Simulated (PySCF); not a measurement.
[Sm(NC)3]− at several levels of theory

Computed with PySCF 2.14.0 (density fitting, no spin-orbit coupling) at the geometry relaxed with PBE0:

```xyz
7
[Sm(NC)3]− (singlet in the valence; each metal's 4f electrons, 6 of them, lie in its core potential, out of spins and levels)
Sm    0.0000    0.0000    0.0000
N     2.4808    0.0000    0.0000
C     3.6608    0.0000    0.0000
N    -1.2404    2.1484    0.0000
C    -1.8304    3.1703    0.0000
N    -1.2404   -2.1484    0.0000
C    -1.8304   -3.1703    0.0000
```

```
level                                                 basis    state  HOMO (eV)  gap (eV)  charge on Sm1 (e)  population of f-type functions on Sm1 (polarisation alone where 4f lies in the core)  dipole about the centre of mass (D)  largest force component (eV/Å)
 PBE0     Sm lcecp-0-SVP with ECP52, N def2-SVP, C def2-SVP  singlet          –         –               0.89                                                                                  0.02                                 0.00                            0.00
 BP86                                              the same  singlet          –         –               0.74                                                                                  0.02                                 0.00                            1.41
 PBE0  Sm lcecp-0-TZVP with ECP52, N def2-TZVP, C def2-TZVP  singlet          –         –               1.31                                                                                  0.03                                 0.00                            0.97
```

In the lcecp rows the 4f levels are missing from HOMO and gap, and the state counts the valence alone.

Charges are Mulliken's, which hang on the basis. The relaxation used the grid (50, 194), these runs (75, 302) or, all-electron (x2c bases, spin-free X2C Hamiltonian), (99, 590).

Problem. What does wB97X with Sm lcecp-0-SVP with ECP52, N def2-SVP, C def2-SVP give here?

Solution. state singlet, charge on Sm1 (e) 0.90, population of f-type functions on Sm1 (polarisation alone where 4f lies in the core) 0.02, dipole about the centre of mass (D) 0.00, largest force component (eV/Å) 0.28. Time: 7 s on 2 threads of Arm Neoverse V2, with other jobs on the host, from an already converged density.

An lcecp potential fixes the number of 4f electrons, so in runs with it no electron can move into or out of that shell.
